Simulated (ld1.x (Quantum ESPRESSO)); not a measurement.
## Bk: one change to a TM potential, before and after

- Element: Bk
- Generator: ld1.x (Quantum ESPRESSO) 7.5
- Type: norm-conserving Troullier–Martins (Kleinman–Bylander form)
- Functional: LDA (PZ)
- Relativity: scalar-relativistic
- Frozen core: [Rn]
- Valence charge: 11
- Reference configuration: 5f9 6d0 7s2 7p0
- Partial waves: 7s (bound): rc 2.45 bohr; 7p (bound, empty): rc 3.85 bohr; 6d (bound, empty): rc 2.60 bohr; 5f (bound): rc 1.55 bohr
- Local potential: the f channel
- Core correction: a·sin(br)/r model core inside 1.35 bohr

Change: core correction a·sin(br)/r model core inside 1.90 bohr.

Cutoffs: the cutoffs (Ry, on a coarse ladder) from which the occupation-weighted sum of valence levels, in a spherical-Bessel basis at the reference potential, stays within 10 and 1 mRy of its value at 400 Ry; they do not see the model core or the augmentation charge, which bear on the density cutoff. Errors are all-electron minus pseudo energies relative to the spin-unpolarised reference configuration.

Problem. How do hardness, ghosts and transferability respond?

Solution. The potential gets neither clearly harder nor softer (120 Ry and 160 Ry → 120 Ry and 160 Ry); both files keep a bound ghost (d, p, s); of the 9 tests that both files solve, the error grows in 2 and shrinks in 0 by more than 15 % and 0.3 meV (median size 324.7 → 317.9 meV). A wider model core is smoother and lowers the density cutoff, which this test does not measure.

| quantity | base | changed |
| --- | --- | --- |
| cutoff, loose | 120 Ry | 120 Ry |
| cutoff, tight | 160 Ry | 160 Ry |
| bound ghosts | s, p, d | s, p, d |
| error for 5f9 6d0 7s1 7p0, meV [ΔE 6.79 eV] | -13 | -13 |
| error for 5f9 6d0 7s0 7p0, meV [ΔE 19.23 eV] | -86 | -86 |
| error for 5f8 6d0 7s0 7p0, meV [ΔE 44.08 eV] | -993 | -980 |
| error for 5f9 6d0 7s1.5 7p0, meV [ΔE 2.72 eV] | -3.6 | -3.6 |
| error for 5f10 6d0 7s0 7p0, meV [ΔE 7.57 eV] | -325 | -318 |
| error for 5f9 6d0.5 7s1.5 7p0, meV [ΔE 1.53 eV] | -2.7 | -2.6 |
| error for 5f8 6d0 7s2 7p0, meV [ΔE 9.50 eV] | -422 | -410 |
| error for 5f9 6d0 7s2 7p0 (spin-polarised), meV [ΔE -3.06 eV] | +1456 | +2650 |
| error for 5f9 6d0 7s1 7p0 (spin-polarised), meV [ΔE 3.40 eV] | +1445 | +2637 |
| s: phases at 4.18 bohr within 0.05 rad from the reference energy up to (Ry; the scan ends near 5) | 1.0 | 1.0 |
| p: phases at 4.18 bohr within 0.05 rad from the reference energy up to (Ry; the scan ends near 5) | 1.3 | 1.3 |
| d: phases at 4.18 bohr within 0.05 rad from the reference energy up to (Ry; the scan ends near 5) | 1.1 | 1.1 |
| f: phases at 4.18 bohr within 0.05 rad from the reference energy up to (Ry; the scan ends near 5) | 3.0 | 3.0 |

Changed file: These tests converged, but a pseudo level misses the all-electron one widely, so the file describes the atom poorly there or has found another state: 5f8 6d0 7s0 7p0: empty 7p by 4.9 eV (a node warning on the way). A true bound ghost makes a file unfit for plane-wave use even where its test errors are small: the radial tests pick states by their node count and pass the ghost by.

Time and hardware: two timed runs behind this took 3.2 s of wall time each, on one thread (processor not recorded).
